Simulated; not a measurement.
`FC[SiH](F)F` + `N[SiH](Cl)Cl` → `F[SiH](F)N[SiH](Cl)Cl` + fluoromethane  (ligand exchange at the Si–C bond)

Calculated with an electronic-structure code (gas phase, PBE0-D4/def2-TZVP geometries, no zero-point term in ΔE). CBS: MP2 limit from def2 TZ/QZ plus the TZ coupled-cluster correction, frozen cores. This one scheme is used for every species. DFT in def2-TZVPP. One conformer a species, not always the lowest.

(1) Is it downhill or uphill in electronic energy at CCSD(T)/CBS, and by how much? (Estimate.)

(2) What do these levels give: PBE-D4, B2PLYP, r2SCAN, SCS-MP2/def2-QZVPP, HF/CBS(def2), MP2/CBS(def2)? (An estimate is asked.)

Largest T1 diagnostic among the species: 0.012.

## Answers

(1) Computed: Downhill: ΔE = -100.3 kJ/mol.

(2) The program gave: PBE-D4 -87.5, B2PLYP -95.5, r2SCAN -94.4, SCS-MP2/def2-QZVPP -103.0, HF/CBS(def2) -104.7, MP2/CBS(def2) -103.8 kJ/mol.

From PBE to PBE0 (25 % exact exchange), in def2-TZVPP and without D4, ΔE moves by −6.9 kJ/mol. The D4 term adds −9.1 kJ/mol with B3LYP and −5.3 kJ/mol with PBE0; it sums over pairs of atoms, weighted by their polarisabilities, and B3LYP, whose exchange is more repulsive, gets the larger term.

B3LYP here is the variant with VWN-RPA as its local correlation; programs differ in this.

Wall times of runs on species here (5 to 10 atoms): PBE-D4/def2-TZVPP single point (4 runs), 0.7 to 2.8 s each on 2 threads, plus one NVIDIA H100 GPU for one of the runs; PBE0-D4/def2-TZVP vibrational analysis (3 runs), 7.5 s to 2.2 min each on 2 threads. They ran on AMD EPYC 7R13 or Arm Neoverse V1 (where recorded). Some hosts and some GPUs were shared, so the times are rough. The program was a development build.
